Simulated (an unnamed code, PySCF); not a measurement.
Al(F)2(Cl)(SH2) (AlClF2H2S), SMILES S.[F][Al]([F])[Cl] (of its parts, which are bonded in the computed structure), neutral, multiplicity 1.

Coordinates come from a PBE0-D3(BJ)/def2-SVP optimisation. The structure was generated by enumeration; whether it is a known compound was not checked.

Vertical ionisation energy (IE) and electron affinity (EA) in eV. Rows of orbital energies are one-electron estimates. Where ΔSCF, EOM or ADC give a negative EA the extra electron is unbound and the value depends on the basis.

```tsv
level	IE	EA
−ε(HOMO), −ε(LUMO), B3LYP/def2-TZVP (PySCF)	8.86	1.44
−ε(HOMO), −ε(LUMO), PBE/def2-TZVP (PySCF)	___	___
ΔSCF, CAM-B3LYP/def2-SVPD (unnamed code), final states of multiplicity 2 and 2	11.79	-0.31
ΔSCF, PBE/def2-SVPD (unnamed code), final states of multiplicity 2 and 2	11.06	-0.09
```

Q: Some entries are withheld; supply them. (An estimate is asked for; the answer gives what the named calculation found.)

A: 
- −ε(HOMO), −ε(LUMO), PBE/def2-TZVP (PySCF), IE: 7.69
- −ε(HOMO), −ε(LUMO), PBE/def2-TZVP (PySCF), EA: 2.16

Q: What vertical singlet–triplet gap does ΔSCF give with CAM-B3LYP/def2-SVPD (unnamed code) and with PBE/def2-SVPD (unnamed code)? (The exact figures need the calculation; the answer reports its results.)

A: 6.77 and 6.28 eV (triplet above singlet where positive).
